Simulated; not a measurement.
One change: `C=NC(C)=N` becomes `CC(=N)[SeH]`.

PBE0-D4/def2-TZVP geometries, multiplicity 1. Each molecule was computed in one conformer, which needn't be the lowest.

Scalar relativity is left out up to krypton. Spin–orbit coupling is left out; it splits and shifts lone-pair levels of the heavy atoms by tenths of an eV.

| property | `C=NC(C)=N` |
| --- | --- |
| size of the dipole moment (B3LYP/def2-TZVPP) / D | 2.54 |
| HOMO–LUMO gap (ωB97M-V/def2-TZVPP) / eV | 10.86 |
| LUMO energy (PBE0/def2-TZVPP) / eV | -1.08 |
| HOMO energy (B3LYP/def2-TZVPP) / eV | -7.13 |
| LUMO energy (PBE/def2-TZVPP) / eV | -2.18 |
| HOMO–LUMO gap (B3LYP/def2-TZVPP) / eV | 5.78 |

(1) What does the change do to each property? (Best estimate.)

Answers

(1) The calculation gave: 
```
                                        property  `CC(=N)[SeH]`  shift
size of the dipole moment (B3LYP/def2-TZVPP) / D           1.68  -0.86
         HOMO–LUMO gap (ωB97M-V/def2-TZVPP) / eV          10.70  -0.16
              LUMO energy (PBE0/def2-TZVPP) / eV          -0.35   0.73
             HOMO energy (B3LYP/def2-TZVPP) / eV          -6.81   0.32
               LUMO energy (PBE/def2-TZVPP) / eV          -1.26   0.92
           HOMO–LUMO gap (B3LYP/def2-TZVPP) / eV           6.19   0.41
```

With PBE0 the HOMO rises by 0.31 eV and the LUMO rises by 0.73 eV, so the gap widens by about 0.42 eV. PBE moves the HOMO by 0.00 eV and ωB97M-V by 0.51 eV. Dipoles are sizes alone; their direction can turn.

B3LYP here is the variant with VWN-RPA as its local correlation; programs differ in this.

Positive LUMOs are unbound, so they and the gaps depend on the basis.

Wall-clock times of runs on species here (9 to 11 atoms): PBE0-D4/def2-TZVPP single point (2 runs), 1.2 to 2.2 s each; wB97M-V/def2-TZVPP single point (2 runs), 4.6 to 8 s each; B97M-V/def2-TZVPP single point, 7 s; PBE0-D4/def2-TZVP relaxation (2 runs), 16 to 20 s each; PBE0-D4/def2-TZVP vibrational analysis, 84 s. They ran on 4 threads of Arm Neoverse V2 or Intel Xeon 6975P-C. The hosts were shared with other jobs. The program was a development build.
